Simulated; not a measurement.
The numbers below are computed, except where a source is named.
Ionisation ladder of erbium, from Er XLV to Er LXIII. Each ion is in the ground configuration listed by NIST, and IE = E(next ion) - E(this ion). Level of theory: non-relativistic Kohn-Sham, TPSS, spin-polarised, spherical densities, point nucleus; open shells are filled with parallel spins first (spin-orbit coupling, left out, can overturn this in heavy ions); meta-GGA in the generalised Kohn-Sham scheme; relativity is left out, which matters for an element this heavy (a radial shooting solver on a logarithmic mesh with Libxc functionals).

| species | configuration | E (hartree) | IE, Delta-SCF (eV) | -e(HOMO) (eV) | HOMO | <r> HOMO (bohr) | IE, NIST (eV) | kind | error (eV) |
|---|---|---|---|---|---|---|---|---|---|
| Er XLV | [Ar] 3d6 | -11007.7643 | 3622.1 | 3565.2 | 3d down | 0.193 | 3624 | theory | -1.9 |
| Er XLVI | [Ar] 3d5 | -10874.6533 | 3771.8 | 3712.7 | 3d up | 0.190 | 3742 | theory | +29.8 |
| Er XLVII | [Ar] 3d4 | -10736.0416 | 3890.7 | 3831.1 | 3d up | 0.189 | 3916 | theory | -25.3 |
| Er XLVIII | [Ar] 3d3 | -10593.0627 | 4010.4 | 3950.4 | 3d up | 0.187 | 4038 | theory | -27.6 |
| Er XLIX | [Ar] 3d2 | -10445.6819 | 4131.0 | 4070.6 | 3d up | 0.186 | 4170 | theory | -39.0 |
| Er L | [Ar] 3d1 | -10293.8688 | 4252.3 | 4191.6 | 3d up | 0.185 | 4294 | theory | -41.7 |
| Er LI | [Ar] | -10137.6011 | 4588.2 | 4536.2 | 3p | 0.212 | 4639 | theory | -50.8 |
| Er LII | [Ne] 3s2 3p5 | -9968.9864 | 4691.7 | 4640.2 | 3p down | 0.211 | 4748 | theory | -56.3 |
| Er LIII | [Ne] 3s2 3p4 | -9796.5680 | 4793.2 | 4743.0 | 3p down | 0.210 | 4866 | theory | -72.8 |
| Er LIV | [Ne] 3s2 3p3 | -9620.4195 | 4931.2 | 4877.9 | 3p up | 0.209 | 4978 | theory | -46.8 |
| Er LV | [Ne] 3s2 3p2 | -9439.1997 | 5037.3 | 4984.5 | 3p up | 0.208 | 5329 | theory | -291.7 |
| Er LVI | [Ne] 3s2 3p1 | -9254.0840 | 5141.2 | 5089.7 | 3p up | 0.207 | 5455 | theory | -313.8 |
| Er LVII | [Ne] 3s2 | -9065.1493 | 5356.9 | 5313.4 | 3s | 0.218 | 5695 | theory | -338.1 |
| Er LVIII | [Ne] 3s1 | -8868.2864 | 5467.9 | 5424.1 | 3s up | 0.217 | 5815 | theory | -347.1 |
| Er LIX | [Ne] | -8667.3446 | 12819.3 | 12677.2 | 2p | 0.0785 | 12918 | theory | -98.7 |
| Er LX | [He] 2s2 2p5 | -8196.2440 | 13101.6 | 12961.1 | 2p down | 0.0781 | 13217 | theory | -115.4 |
| Er LXI | [He] 2s2 2p4 | -7714.7674 | 13376.6 | 13241.2 | 2p down | 0.0777 | 13548 | theory | -171.4 |
| Er LXII | [He] 2s2 2p3 | -7223.1873 | 13759.8 | 13613.4 | 2p up | 0.0770 | 13855 | theory | -95.2 |
| Er LXIII | [He] 2s2 2p2 | -6717.5237 | 14050.6 | 13905.9 | 2p up | 0.0766 | 15146 | theory | -1095.4 |

Reference values: NIST Atomic Spectra Database (exp. = measured, semi-emp. = semi-empirical, theory = theoretical value adopted there). The ionisation energy per charge of the ion left behind rises most, in proportion, at Er LIX ([Ne]), from 94.274 to 217.28 eV. Relativity is left out here, which matters for elements this heavy. Open shells are spherical and high-spin; term and fine-structure splittings are not resolved.

Cost: 20 timed runs behind this took 0.05 to 0.12 s of wall time each (median 0.095 s), on one thread (processor not recorded).
